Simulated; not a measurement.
The numbers below are computed, except where a source is named.
Am I, configuration [Rn] 5f7 7s2.

Level of theory: non-relativistic Kohn-Sham, LDA (Slater exchange, Perdew-Wang correlation), spin-polarised, spherical densities, point nucleus; open shells are filled with parallel spins first (spin-orbit coupling, left out, can overturn this in heavy ions); relativity is left out, which matters for an element this heavy (a radial shooting solver on a logarithmic mesh with Libxc functionals).

Energy parts (eV):
| part | energy |
|---|---|
| total | -753480.22 |
| kinetic | 753278.17 |
| electron-nucleus | -1788123.80 |
| Hartree | 293576.22 |
| exchange-correlation | -12210.82 |

Orbitals (lengths in bohr, moments of r in powers of bohr):
| orbital | occ. | eigenvalue (eV) | <r^2> | <r^4> | <r> |
|---|---|---|---|---|---|
| 1s up | 1 | -107317.8 | 0.0003385 | 2.884e-07 | 0.01592 |
| 1s down | 1 | -107317.8 | 0.0003385 | 2.884e-07 | 0.01592 |
| 2s up | 1 | -18733.14 | 0.005185 | 0.00004488 | 0.06655 |
| 2s down | 1 | -18733.03 | 0.005185 | 0.00004488 | 0.06655 |
| 2p up | 3 | -18148.67 | 0.003802 | 0.00002775 | 0.05608 |
| 2p down | 3 | -18148.60 | 0.003802 | 0.00002774 | 0.05608 |
| 3s up | 1 | -4766.902 | 0.03110 | 0.001430 | 0.1653 |
| 3s down | 1 | -4765.898 | 0.03110 | 0.001430 | 0.1653 |
| 3p up | 3 | -4478.006 | 0.02831 | 0.001235 | 0.1566 |
| 3p down | 3 | -4477.071 | 0.02831 | 0.001235 | 0.1566 |
| 3d up | 5 | -3936.474 | 0.02135 | 0.0007826 | 0.1355 |
| 3d down | 5 | -3935.756 | 0.02134 | 0.0007824 | 0.1355 |
| 4s up | 1 | -1217.812 | 0.1384 | 0.02710 | 0.3509 |
| 4s down | 1 | -1217.251 | 0.1384 | 0.02706 | 0.3509 |
| 4p up | 3 | -1082.947 | 0.1384 | 0.02766 | 0.3497 |
| 4p down | 3 | -1082.364 | 0.1383 | 0.02762 | 0.3496 |
| 4d up | 5 | -830.5907 | 0.1362 | 0.02825 | 0.3446 |
| 4d down | 5 | -829.9418 | 0.1361 | 0.02819 | 0.3445 |
| 4f up | 7 | -479.5014 | 0.1257 | 0.02755 | 0.3288 |
| 4f down | 7 | -478.6126 | 0.1256 | 0.02743 | 0.3286 |
| 5s up | 1 | -264.1466 | 0.5764 | 0.4644 | 0.7185 |
| 5s down | 1 | -260.5877 | 0.5738 | 0.4605 | 0.7168 |
| 5p up | 3 | -210.9012 | 0.6261 | 0.5582 | 0.7473 |
| 5p down | 3 | -207.1937 | 0.6232 | 0.5535 | 0.7454 |
| 5d up | 5 | -117.2690 | 0.7738 | 0.8996 | 0.8259 |
| 5d down | 5 | -113.2874 | 0.7709 | 0.8964 | 0.8240 |
| 5f up | 7 | -10.8352 | 1.729 | 6.349 | 1.192 |
| 5f down | 0 | -7.0445 | 1.913 | 8.742 | 1.239 |
| 6s up | 1 | -37.0462 | 2.933 | 12.49 | 1.620 |
| 6s down | 1 | -34.3185 | 3.046 | 13.59 | 1.650 |
| 6p up | 3 | -22.4190 | 3.790 | 21.83 | 1.833 |
| 6p down | 3 | -20.2505 | 4.011 | 24.77 | 1.884 |
| 7s up | 1 | -3.4511 | 24.52 | 928.2 | 4.660 |
| 7s down | 1 | -3.2463 | 26.06 | 1047 | 4.804 |

The highest occupied level is 7s down at -3.246 eV. The configuration is held as typed, so some empty levels lie below it. Virial ratio -V/T = 2.00027. The spin density at the nucleus is 0.378 e/bohr^3 (1s 0.003, 2s -0.486, 3s -0.744, 4s -0.263, 5s -3.828, 6s 5.072, 7s 0.624). Summed over all electrons, <r^2> = 109.4 bohr^2, which gives a Langevin (diamagnetic) susceptibility term of -86.6 x 10^-6 cm^3/mol.

Timing: the run behind this took 4.8 s on one thread (processor not recorded).
